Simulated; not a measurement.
C2H7AlBCl: where a starting geometry ends

The starting geometry of this gas-phase singlet was optimised with GFN2-xTB.

```
atom    x (Å)    y (Å)    z (Å)
   C   1.5047   1.4055  -0.6317
   C   1.9826  -1.5145  -2.6611
  Al   2.6682  -0.0740  -1.4842
   B   0.0950   1.7710  -0.9968
  Cl   1.7680  -0.0252   0.5300
   H  -0.0612   2.8020  -1.5294
   H  -0.8086   1.0485  -0.8269
   H   2.1838   2.1859  -0.2855
   H   4.1481   0.3324  -1.3353
   H   1.7153  -2.4297  -2.1191
   H   1.0801  -1.2112  -3.2057
   H   2.7222  -1.8047  -3.4136
```

Task: Predict what becomes of its bonds when it is optimised with B3LYP-D3(BJ)/def2-SVP.

Result: It keeps its bonds. Distances that change by over a tenth: Al3–Cl5 (2.21 → 2.43 Å).

The energy falls by 0.33 eV over 23 steps:

```csv
step,E − E(last) (eV)
1,0.328
3,0.088
6,0.019
8,0.014
11,0.008
13,0.005
16,0.001
18,0.000
21,0.000
23,0.000
```

Final geometry (Å):

```yaml
atoms:
  - { symbol: C, position_ang: [1.5496, 1.4157, -0.4808] }
  - { symbol: C, position_ang: [1.8143, -1.3562, -2.5469] }
  - { symbol: Al, position_ang: [2.6596, -0.0362, -1.3865] }
  - { symbol: B, position_ang: [0.3126, 1.5931, -1.2962] }
  - { symbol: Cl, position_ang: [1.5969, 0.0201, 0.8031] }
  - { symbol: H, position_ang: [0.3027, 2.5448, -2.0428] }
  - { symbol: H, position_ang: [-0.5815, 0.7876, -1.3220] }
  - { symbol: H, position_ang: [2.1954, 2.2104, -0.0971] }
  - { symbol: H, position_ang: [4.2134, 0.1798, -1.2051] }
  - { symbol: H, position_ang: [2.3452, -2.3224, -2.5150] }
  - { symbol: H, position_ang: [0.7626, -1.5335, -2.2715] }
  - { symbol: H, position_ang: [1.8277, -1.0173, -3.5982] }
```

The end wasn't checked by frequencies. Run with an electronic-structure code, 59 s on 2 threads of Intel(R) Xeon(R) 6975P-C (Granite Rapids) (shared host).
